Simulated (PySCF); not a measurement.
# C₆ coefficients of unlike pairs at PBE

Calculated with PySCF 2.14 from the dipole response of each species, C₆(A,B) = (3/π) ∫ α_A(iu) α_B(iu) du, in atomic units, from isotropic polarisabilities. For ions this is the dispersion term alone; charge-induced terms of lower order in 1/R come first.

```
species                configuration                                                                                              basis      relativity  α (bohr³)  C₆ (like pair)
      I       [Kr] 4d10 5s2 5p5 (2P)  aug-cc-pVQZ-PP with one added diffuse shell each of s, p, d, f, g type with ECP28MDF (8s8p6d4f3g)  core potential      34.76           377.0
    Al⁺                [Ne] 3s2 (1S)                                                                             def2-TZVPPD (6s5p4d1f)            none      24.12           121.5
   Si²⁺                [Ne] 3s2 (1S)                                                                         aug-cc-pCVTZ-DK (8s7p5d3f)   spin-free X2C      11.56           39.46
    Rn⁺  [Xe] 4f14 5d10 6s2 6p5 (2P)                                                        aug-cc-pwCVTZ-PP with ECP60MDF (8s7p6d4f1g)  core potential      22.58           230.8
```

(1) Estimate C₆ for Si²⁺ with Al⁺.

No spin-orbit coupling is included.

The other pairs:

| pair | C₆ |
| --- | --- |
| Rn⁺, I | 290.6 |
| Si²⁺, I | 121.7 |
| Rn⁺, Si²⁺ | 92.91 |
| Al⁺, I | 208.9 |
| Rn⁺, Al⁺ | 155.2 |

## Answers

(1) The integral gives 68.25. The combination rule 2 C_A C_B / (C_A α_B/α_A + C_B α_A/α_B) gives 68.21 and the geometric mean 69.24.
